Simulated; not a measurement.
`BC[SiH2]S[SiH3]` + `C=C=N` → `BC[SiH2]N=C=C` + `[SiH3]S`  (ligand exchange at the Si–S bond)

Isolated molecules relaxed with PBE0-D4/def2-TZVP; ΔE leaves out vibrations. CCSD(T)/CBS is the MP2 limit (def2-TZVPP, def2-QZVPP) plus CCSD(T) − MP2 in def2-TZVPP, frozen cores. This one scheme is used for every species. DFT in def2-TZVPP. One conformer a species, not always the lowest.

```tsv
level	ΔE (kJ/mol)
PBE-D4	11.6
PBE0-D4	8.2
SCS-MP2/def2-TZVPP	-8.1
MP2/CBS(def2)	0.9
```

Problem. What does CCSD(T)/CBS give? (Estimate.)

Solution. The program gave: +1.1 kJ/mol. The listed levels differ from it by 10.5, 7.1, -9.2, -0.2 kJ/mol.

Largest T1 diagnostic among the species: 0.015.

The D4 term adds +12.9 kJ/mol with B3LYP and +6.8 kJ/mol with PBE0; it sums over pairs of atoms, weighted by their polarisabilities, and B3LYP, whose exchange is more repulsive, gets the larger term. In def2-TZVPP, CCSD(T) changes the Hartree–Fock value by +29.8 kJ/mol (the triples alone add +4.8 kJ/mol) and MP2 changes it by +29.5 kJ/mol.

B3LYP here is the variant with VWN-RPA as its local correlation; programs differ in this.

CCSD(T)/CBS has its own doubt, a few kJ/mol and more with outer-core shells, so smaller differences from it don't rank the levels.

Wall-clock times of runs on species here (6 to 14 atoms): PBE-D4/def2-TZVPP single point (4 runs), 0.6 to 4.3 s each; CCSD(T)/def2-TZVPP single point (4 runs), 4.2 s to 19 min each. They ran on 2 to 4 threads of Arm Neoverse V1 or Arm Neoverse V2 (where recorded). Some hosts were shared, so the times are rough. The program was a development build.
